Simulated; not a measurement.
```yaml
crystal:
  periodic: [true, true, true]
  atoms:
    - {symbol: O, position_ang: [-0.307638, 0.006453, 2.457376]}
    - {symbol: Si, position_ang: [-0.865615, 0.333840, 0.968709]}
    - {symbol: Br, position_ang: [-0.411056, 2.449417, 0.438963]}
    - {symbol: O, position_ang: [-0.196780, -0.604512, -0.163980]}
    - {symbol: Si, position_ang: [0.699084, -0.638268, -1.543278]}
    - {symbol: H, position_ang: [0.591389, 0.249151, 2.685099]}
    - {symbol: H, position_ang: [-2.319730, 0.138789, 1.008653]}
    - {symbol: H, position_ang: [2.067090, -0.131065, -1.269467]}
    - {symbol: H, position_ang: [0.058468, 0.194688, -2.590200]}
    - {symbol: H, position_ang: [0.767885, -2.049692, -1.988874]}
basis:
  gaussian: {orbitals: cc-pVTZ-DK}
hamiltonian: {xc: {name: HF}}
scf: {lower_state_search: off}
output: {forces: true}
```

```sh
$ dft run in.yaml --threads 4 --pin off --events-out ev --progress --plain --max-ram 10444MiB
```

Output, abridged:

```
Error: YAML parse error: error: line 2 column 3: crystal: missing field `lattice` (a structure is typed as `lattice` and `atoms`, a molecule's as `atoms` in Å alone, or read from a run's directory, `checkpoint`)
 --> <input>:2:3
1 | crystal:
2 |   periodic: [true, true, true]
3 |   atoms:
4 |     - {symbol: O, position_ang: [-0.307638, 0.006453, 2.457376]}
```

Question: Something in this input is off. What?

Answer: The molecule is marked periodic without a cell. The program refused the input.
